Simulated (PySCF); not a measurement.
**Electric field gradients of SMILES CC#[N]->[Zr]([F])([F])([F])([F])<-[N]#CC, C4H6F4N2Zr**

Cartesian coordinates in Å; atom numbers follow the order of the lines, from 1:
```xyz
17

Zr    0.099   -0.044    0.004
N     0.059   -0.019    2.387
C     0.011    0.000    3.537
C    -0.048    0.025    4.981
H     0.456    0.927    5.357
H     0.457   -0.863    5.388
H    -1.096    0.029    5.312
N     0.048   -0.008   -2.380
C    -0.013    0.009   -3.529
C    -0.089    0.030   -4.974
H    -0.722   -0.797   -5.324
H     0.919   -0.083   -5.398
H    -0.518    0.985   -5.311
F     1.972   -0.055    0.517
F    -1.790   -0.064    0.464
F     0.110    1.844   -0.455
F     0.117   -1.917   -0.514
```

Level of theory for the field gradients with picture change: PBE0/pcSseg-1 (x2c-TZVPall-2c with s functions decontracted on Zr), spin–orbit X2C-1e with SNSO screening, isolated molecule, Gaussian nuclear model, structure from PBE0-D3(BJ)/def2-SVP (PySCF integrals, density fitting).

Quadrupole moments (barn): 91Zr -0.176, 14N 0.02044. Density functionals give field gradients at transition metals only roughly, most of all for d10 centres.

Problem. Give Vzz, the asymmetry η and eQq/h.

Solution. 
| nucleus | atoms | Vzz (au) | η | eQq/h (MHz) |
| --- | --- | --- | --- | --- |
| 91Zr | Zr1 | 2.304 | 0.00 | -95.3 |
| 14N | N2/N8 | -0.654 | 0.03 | -3.14 |

Problem. What do the heavy atoms' gradients become without picture change?

Solution. 
```csv
atoms,with picture change,without
Zr1,2.304,2.375
```

Vzz in au. Without picture change the untransformed operator acts on decoupled orbitals, whose amplitude near the nucleus is too large.

Run time: the PySCF run behind this (17 atoms in its input) took 10 min of wall time on one thread of Arm Neoverse V1, with a peak memory of 2.2 GiB. The host was shared, so the time is rough.
